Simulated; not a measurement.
C2H10BNSi (`BN(C)[SiH2]C`). The species carries charge 0 and has multiplicity 1.

Cartesian coordinates in Å:
```
B 1.355 -1.596 0.139
N 0.240 -0.808 -0.143
C -1.116 -1.314 0.030
Si 0.384 0.846 -0.718
C -0.269 2.060 0.538
H 1.199 -2.720 0.532
H 2.451 -1.138 -0.015
H -1.660 -0.747 0.792
H -1.084 -2.358 0.342
H -1.683 -1.248 -0.904
H 1.813 1.103 -1.015
H -0.422 0.961 -1.966
H -0.178 3.081 0.157
H 0.294 1.995 1.472
H -1.324 1.882 0.760
```

(1) List the harmonic frequencies (cm⁻¹, unscaled) at PBE0-D4/def2-TZVP. (Estimate.)

(2) Is this a minimum?

(3) Give the ideal-gas thermochemistry at 298.15 K and 1 bar (rigid rotor, harmonic oscillator; point group C1, symmetry number 1).

(4) And at 400, 500, 600, 800 and 1000 K?

(5) Rotational constants (cm⁻¹)?

Answers

(1) Computed: 43, 138, 156, 164, 273, 331, 376, 499, 506, 647, 711, 725, 759, 882, 916, 930, 947, 1005, 1052, 1147, 1202, 1222, 1277, 1413, 1446, 1449, 1460, 1489, 1506, 2197, 2253, 2557, 2640, 3031, 3050, 3087, 3133, 3137, 3139.

(2) Yes, all 39 modes are real.

(3) Zero-point energy 316.4 kJ/mol; H(298) − E = 339.9 kJ/mol; entropy 361.0 J/(mol·K), of which translation 164.6, rotation 111.2, vibration 85.2; G(298) − E = 232.3 kJ/mol. Modes under 100 cm⁻¹ are hindered rotations or soft bends, so the harmonic entropy is rough.

(4) 
| T (K) | H − E (kJ/mol) | S (J/mol/K) | G − E (kJ/mol) |
| --- | --- | --- | --- |
| 400 | 354.4 | 402.5 | 193.4 |
| 500 | 371.5 | 440.4 | 151.2 |
| 600 | 391.0 | 475.9 | 105.4 |
| 800 | 435.8 | 540.1 | 3.7 |
| 1000 | 486.5 | 596.7 | -110.1 |

(5) 0.2006, 0.08937, 0.075.

Wall-clock times of runs on this molecule (15 atoms): PBE0-D4/def2-TZVP relaxation, 22 s; PBE0-D4/def2-TZVP vibrational analysis, 3.4 min. They ran on 4 threads of Arm Neoverse V2. The hosts were shared with other jobs. The program was a development build.
